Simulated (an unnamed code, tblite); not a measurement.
Spin states of Cu(NH3)(SeMe) (CH6CuNSe), each relaxed with PBE-D4/def2-SVP in the unnamed code. Electronic energies in the gas phase.

The xTB rows come from tblite. HSE06 is defined as in plane-wave codes, on full-range PBE exchange. Correlated methods freeze 20 core orbitals; core or outer-core shells of Se are correlated, in sets that lack core-valence functions.

Singlet geometry:

```tsv
atom	x (Å)	y (Å)	z (Å)
Cu1	-0.2941	-0.8505	-0.2488
N2	-0.5771	-1.1296	-2.1687
H3	0.2934	-1.0515	-2.7166
H4	-1.2426	-0.4552	-2.5765
H5	-0.9593	-2.0685	-2.3598
Se6	0.0030	-0.6192	1.9627
C7	0.6064	1.2737	2.0034
H8	1.5446	1.4121	1.4337
H9	0.7962	1.5337	3.0629
H10	-0.1705	1.9549	1.6078
```

Triplet geometry:

```xyz
10

Cu    0.858    0.568   -1.443
N     1.451    1.312    0.383
H     2.158    2.050    0.245
H     1.880    0.572    0.960
H     0.653    1.710    0.908
Se   -1.460    0.444   -0.835
C    -1.387   -1.405   -0.159
H    -0.962   -2.087   -0.918
H    -2.418   -1.718    0.095
H    -0.774   -1.445    0.764
```

Run but left out: HF/STO-3G (triplet: ⟨S²⟩ 3.00, where a pure state has 2.00).

Only these spin states were relaxed.

| level | triplet − singlet (kJ/mol) | lowest of these |
| --- | --- | --- |
| GFN1-xTB | 375.1 | singlet |
| GFN2-xTB | 435.2 | singlet |
| LDA (SPW92)/def2-TZVP | 271.2 | singlet |
| PBE-D4/def2-TZVP | 247.3 | singlet |
| BLYP-D4/def2-TZVP | 243.7 | singlet |
| r2SCAN-D4/def2-TZVP | 243.5 | singlet |
| B97M-V/def2-TZVP | 255.5 | singlet |
| PBE0-D4/def2-TZVP | 263.1 | singlet |
| HSE06-D4/def2-TZVP | 262.3 | singlet |
| ωB97X-V/def2-TZVP | 294.4 | singlet |
| RPA@PBE/def2-TZVP | 245.0 | singlet |

| state | donor atoms | mean metal–ligand distance (Å) | range (Å) | Mulliken spin on the metal (PBE0) |
| --- | --- | --- | --- | --- |
| singlet | 2 | 2.102 | 1.96–2.24 | 0 |
| triplet | 2 | 2.229 | 2.06–2.40 | 1.45 |

⟨S²⟩ at PBE0-D4/def2-TZVP: singlet 0.00 (pure 0.00), triplet 2.01 (pure 2.00).

Change of the triplet − singlet gap on mixing in exact exchange, in kJ/mol: PBE to PBE0 (25 % exact exchange) 15.8.

The xTB methods have no term that favours high spin, so they put low spin too low.

Time and hardware: 24 timed runs behind this (inputs of 10 atoms), on 1 to 4 threads of Arm Neoverse V1. Among them: PBE-D4/def2-TZVP single point in the unnamed code (2 runs), 3.1 to 5.5 s each on 4 threads; B97M-V/def2-TZVP single point in the unnamed code (2 runs), 12 to 25 s each on 4 threads; PBE-D4/def2-SVP relaxation in the unnamed code (2 runs), 7 to 89 s each on 4 threads. Each time covers all that its run computed. The hosts were shared, so the times are rough. The unnamed code was a development build.
